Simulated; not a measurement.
Coupled-cluster diagnostics for trans-Ni(CN)2(CO)2 (NiC4N2O2).

Geometry of the singlet (B3LYP-D4/def2-SVP):

```xyz
9

C     1.378    1.272    0.049
C     0.129   -0.070   -1.820
C    -1.378   -1.272   -0.049
C    -0.130    0.071    1.820
N     2.233    2.061    0.079
N    -2.233   -2.062   -0.079
Ni    0.000    0.000    0.000
O     0.209   -0.113   -2.943
O    -0.210    0.114    2.943
```

Correlated methods freeze 13 core orbitals; core or outer-core shells of Ni are correlated, in sets that lack core-valence functions. No other spin state of charge 0 was run.

Estimate the CCSD(T) correlation energy, the shares of MP2 and (T), T1 and the reference's ⟨S²⟩ for: charge 0, singlet, own geometry in def2-SVP; and the rough time on 4 threads of Intel Xeon 6975P-C on a shared host.


| state | basis | correlation (eV) | MP2 share (%) | (T) share (%) | T1 | ⟨S²⟩ (pure) | wall time | remarks |
| --- | --- | --- | --- | --- | --- | --- | --- | --- |
| charge 0, singlet, own geometry | def2-SVP | -45.438 | 95.6 | 4.6 | 0.037 | 0.00 (0.00) | 15 s | restricted SCF unstable |
Customary marks for T1 are 0.02 (closed shells), 0.045 (open shells) and about 0.05 (3d metals). T1 exceeds 0.02 in 1 of 1 rows and 0.045 in 0; the higher it lies, the less the single-reference result can be trusted.
